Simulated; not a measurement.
Results of a calculation; reference values are marked as such.
Task: Mean orbital radii <r> (bohr) of the protactinium ion Pa79+, [Ne] 3s2, of relativity; Dirac values are averaged over j with weights 2j + 1. Spin-unpolarised spherical Kohn-Sham, LDA (Slater exchange, Perdew-Wang correlation), point nucleus unless stated (finite: rms radius 5.6995 fm), a radial shooting solver on a logarithmic mesh with Libxc functionals. A level marked "c x" has the speed of light scaled by that factor.

shell  non-rel.
1s      0.01662
2s      0.06861
2p      0.05779
3s       0.1589

Give the values at the level "Dirac, c x 0.85".

Result: 
shell  Dirac, c x 0.85  change of magnitude (%)
1s             0.01251                   -24.71
2s             0.05125                   -25.30
2p             0.05011                   -13.29
3s              0.1286                   -19.07

Timing: of two timed runs behind this, the shorter took 0.05 s of wall time and the longer 0.06 s, on one thread (processor not recorded).
